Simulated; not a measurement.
Forces on Gd(SMe)3 (C3H9GdS3) at its PBE-D4/def2-SVP geometry. The state is a octet with charge 0.

In the def2 sets Gd takes a core potential; there is no spin–orbit coupling.

PBE-D4/def2-TZVP, largest force 0.33 eV/Å:

```xyz
16
positions Å, forces eV/Å
Gd    1.176    0.240   -0.152   -0.004   -0.017    0.009
S     1.492    0.603    2.367   -0.122   -0.106    0.039
C    -0.047   -0.408    2.385   -0.188   -0.106    0.044
H    -0.494   -0.618    1.367    0.105    0.021    0.232
H    -0.854    0.120    2.930    0.253   -0.118   -0.155
H     0.135   -1.392    2.858   -0.011    0.297   -0.153
S     2.109   -1.964   -1.019   -0.085    0.021   -0.139
C     1.183   -1.646   -2.581   -0.106    0.001   -0.211
H     0.643   -0.663   -2.594    0.132   -0.249    0.003
H     0.413   -2.425   -2.738    0.228    0.219    0.081
H     1.881   -1.645   -3.441   -0.172    0.003    0.268
S    -1.132    0.848   -1.115   -0.038    0.132    0.090
C    -1.553    2.046    0.223   -0.090    0.159    0.178
H    -0.739    2.155    0.977   -0.229   -0.032   -0.221
H    -2.465    1.708    0.753    0.259    0.074   -0.166
H    -1.747    3.042   -0.220    0.068   -0.299    0.099
```

r2SCAN-D4/def2-TZVP, largest force 0.58 eV/Å:

```
Gd -0.088 -0.083 0.025
S -0.195 -0.171 0.013
C -0.315 -0.174 0.063
H 0.208 0.060 0.413
H 0.429 -0.224 -0.273
H -0.045 0.512 -0.258
S -0.144 0.073 -0.213
C -0.184 0.028 -0.348
H 0.254 -0.449 0.011
H 0.397 0.387 0.123
H -0.319 0.000 0.460
S -0.021 0.234 0.165
C -0.147 0.244 0.292
H -0.397 -0.060 -0.381
H 0.456 0.144 -0.282
H 0.112 -0.520 0.190
```

Wall time of the runs with 16 atoms in the input: PBE-D4/def2-TZVP single point, 19 s; r2SCAN-D4/def2-TZVP single point, 39 s. They ran on 4 threads of Arm Neoverse V2. Launch command: `dft run in.yaml --threads 4 --pin off --events-out ev --progress --plain --max-ram 6963MiB`. The times give a sense of scale, and aren't a controlled comparison. The hosts were shared with other jobs. The program was a development build.
